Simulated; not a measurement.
Relaxation path of C2H8F2Si2 (intended: SMILES F[SiH2]CC[SiH2]F) (positions of Si2 and C4 exchanged). Level of theory: PBE0/def2-TZVP, restricted as run.

Intended SMILES: [SiH2](CC[SiH2]F)F. Starting geometry, after the exchange:
```xyz
14

F      2.2986    -0.9311     1.3386
Si    -0.3722    -0.7907    -0.6885
C      0.7223     0.2756    -0.8001
C      1.6545     0.5356     0.8116
Si    -1.8978    -0.1775     0.2230
F     -2.4890     1.2114    -0.5287
H      0.7527     1.0758     1.8387
H      2.7468     1.4936     0.5867
H      1.4633    -0.0532    -1.5589
H      0.2939     1.2423    -1.1401
H     -0.6942    -1.0785    -1.7115
H      0.0181    -1.7013    -0.1863
H     -1.5668     0.1222     1.6232
H     -2.9299    -1.2241     0.1922
```
Charge 0, spin multiplicity 1.

Energy above the end point at the optimiser's evaluations (trial steps that it rejected included):

(evaluation, kcal/mol): (1, 323.19); (3, 28.16); (6, 0.63); (8, 0.24); (11, 0.12); (13, 0.07); (16, 0.03); (18, 0.02); (21, 0.00); (23, 0.00); (26, 0.00); (28, 0.00)

Distances along the way (Å), for pairs bonded in the intended structure but already separated by the exchange:

| evaluation | F1–Si2 | Si2–H7 | Si2–H8 | C4–Si5 |
|---|---|---|---|---|
| 1 | 3.36 | 3.34 | 4.07 | 3.67 |
| 6 | 3.23 | 3.18 | 3.89 | 4.00 |
| 11 | 3.14 | 3.14 | 3.85 | 3.88 |
| 17 | 3.06 | 3.17 | 3.84 | 3.81 |
| 22 | 3.08 | 3.15 | 3.84 | 3.76 |
| 28 | 3.08 | 3.15 | 3.84 | 3.76 |

Outcome: it keeps the connectivity that the exchange created and relaxes to that isomer, SMILES FCC[SiH2][SiH2]F; minimum (C1). Another start of this set ends 47.4 kcal/mol lower at this level (the intended structure, SMILES F[SiH2]CC[SiH2]F; C2).
